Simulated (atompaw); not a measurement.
## Building the PAW (atompaw) potential for Ni (Z = 28) (PBE, scalar-relativistic).

The input file (atompaw 4.2.0.5):

```
Ni 28
GGA-PBE scalarrelativistic loggrid 1500 logderivrange -3 5 201
4 4 3 0 0 0
4 1 0
3 2 8
0 0 0
c
c
c
v
c
c
v
v
2
3.00 2.40 2.60 2.90
y
4.5
n
y
2.65
n
y
0.05
n
custom rrkj gramschmidtortho sinc
bessel
3.00
1.85
3.00
3.00
1.80
1.80
PWSCFOUT
UPFDX 0.0125d0 UPFXMIN -7.d0 UPFZMESH 28.d0
END
```

Command:

```bash
atompaw < Ni.input > Ni.log
```

The program printed (summary file):

```
Completed calculations for Ni (AE)

 Exchange-correlation type: GGA, Perdew-Burke-Ernzerhof

 Radial integration grid is logarithmic
 r0 =   2.9784097E-04 h =   8.3395472E-03   n =      1500 rmax =   8.0000000E+01

 Scalar relativistic calculation

 AEatom converged in  44 iterations
   nz     =  28.00
   delta  =       6.976683904586E-17

 All Electron Orbital energies:
  n  l      occupancy      energy
  1  0      2.0000000E+00 -6.0358607E+02
  2  0      2.0000000E+00 -7.2163318E+01
  3  0      2.0000000E+00 -8.1627107E+00
  4  0      2.0000000E+00 -4.1475541E-01
  2  1      6.0000000E+00 -6.2083048E+01
  3  1      6.0000000E+00 -5.2469208E+00
  4  1      0.0000000E+00 -9.0035740E-02
  3  2      8.0000000E+00 -6.5223644E-01

 Total energy
   Total                    :    -3041.07438344092498

 ---
 Completed calculations for Ni (SC)

 Exchange-correlation type: GGA, Perdew-Burke-Ernzerhof

 Radial integration grid is logarithmic
 r0 =   2.9784097E-04 h =   8.3395472E-03   n =      1500 rmax =   8.0000000E+01

 Scalar relativistic calculation

 SCatom converged in   2 iterations
   nz     =  28.00
   delta  =       7.443114027804E-17

 Valence Electron Orbital energies:
  n  l      occupancy      energy
   4  0      2.0000000E+00 -4.1475541E-01
   4  1      0.0000000E+00 -9.0035740E-02
   3  2      8.0000000E+00 -6.5223644E-01

 Total energy
   Total                    :    -3041.07438344444563
   Valence                  :     -185.18230023574358

 PAW parameters:
       lmax =            2
         rc =    3.0176839140733493
        irc =         1107
   rc_shape =    2.4092052526396808
    rc_vloc =    2.6187635682782640
    rc_core =    2.9186701504596346
   Vloc: truncated form - Vps(r)=A.sin(qr)/r for r<rc
   Projector type: RRKJ pseudization + Gram-Schmidt ortho.
   Sinc^2 compensation charge shape zeroed at   2.4092E+00

 Number of basis functions     6
 No.   n  nodes  l      Energy         Cp coeff         Occ
  1    4    3    0   -0.4147554E+00  0.1000000E+01  0.2000000E+01
  2  999    4    0    0.4500000E+01  0.6307606E+00  0.0000000E+00
  3    4    2    1   -0.9003574E-01  0.1000000E+01  0.0000000E+00
  4  999    3    1    0.2650000E+01  0.1204411E+01  0.0000000E+00
  5    3    0    2   -0.6522364E+00  0.1000000E+01  0.8000000E+01
  6  999    1    2    0.5000000E-01  0.2712825E+00  0.0000000E+00

 Eigenvalues of overlap operator (in the basis of projectors):
    1        3.22240277E-01
    2        6.79434211E-01
    3        1.42461594E+00
    4        5.79635306E+00
    5        8.18002165E+00
    6        1.16864860E+01

 Orbital leakage outside PAW augmentation regions
   orb  is_core?  %out_of_sphere
   1 0    T           0.00
   2 0    T           0.00
   3 0    T           0.00
   4 0    F          36.13
   2 1    T          -0.00
   3 1    T           0.00
   4 1    F          72.39
   3 2    F           1.20

 Summary of PAW energies
   Total valence energy     :   -185.18228643704768
   Smooth energy            :     20.46647731891095
   One center               :   -205.64876375595864
   Smooth kinetic           :     17.39105111674402
   Vloc energy              :      4.82442126210239
   Smooth exch-corr         :     -3.95595621260656
   One-center xc            :   -122.49843881944972
```

The run took about 7 s on one core of a shared server CPU.
